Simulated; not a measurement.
def2 core potentials replace the inner electrons of Sn.

Species: C₁₂H₂₃N₃Sn, SMILES `C[N](C)[Sn]([c]1ccccc1)([N](C)C)[N](C)C` with one electron removed (charge 1, multiplicity 2).

Problem. Give a relaxed geometry from PBE0-D3(BJ)/def2-SVP.

Solution. This is not unique; one that fits is the end point of this relaxation, one of several conformers (outside a Z-matrix the atoms follow the SMILES, hydrogens last).
Z-matrix (Å, degrees):
```
Sn
N 1 2.0165
C 2 1.4515 1 117.52
H 3 1.1017 2 111.05 1 38.30
H 3 1.1041 4 107.08 2 -119.33
H 3 1.1072 4 108.07 5 -115.30
C 2 1.4515 3 113.46 4 -179.15
H 7 1.1017 2 111.05 3 179.12
H 7 1.1041 8 107.07 2 119.33
H 7 1.1072 8 108.07 9 115.30
N 1 2.0848 2 103.17 3 -62.82
C 11 1.4361 1 119.88 2 177.41
H 12 1.0990 11 111.38 1 -26.40
H 12 1.1053 13 108.28 11 121.13
H 12 1.1093 13 108.56 14 115.29
C 11 1.4363 12 115.47 13 179.46
H 16 1.0981 11 110.90 12 176.82
H 16 1.1054 17 108.76 11 -121.05
H 16 1.1090 17 108.69 18 -115.71
N 1 2.0851 2 103.16 3 -155.99
C 20 1.4361 1 119.89 2 -177.50
H 21 1.0990 20 111.39 1 26.38
H 21 1.1053 22 108.28 20 -121.13
H 21 1.1093 22 108.56 23 -115.29
C 20 1.4363 21 115.47 22 -179.48
H 25 1.0981 20 110.89 21 -176.81
H 25 1.1054 26 108.76 20 121.05
H 25 1.1090 26 108.69 27 115.72
C 1 2.1106 2 132.04 3 70.63
C 29 1.4008 1 119.84 2 -89.38
H 30 1.0937 29 121.20 1 -0.43
C 30 1.3940 31 119.20 29 -179.92
H 32 1.0923 30 119.75 31 -0.12
C 32 1.3945 33 120.16 30 -179.77
H 34 1.0922 32 119.85 33 -0.14
C 34 1.3944 35 119.85 32 -179.81
H 36 1.0923 34 120.16 35 0.14
C 36 1.3940 37 119.75 34 -179.76
H 38 1.0937 36 119.20 37 0.11
```
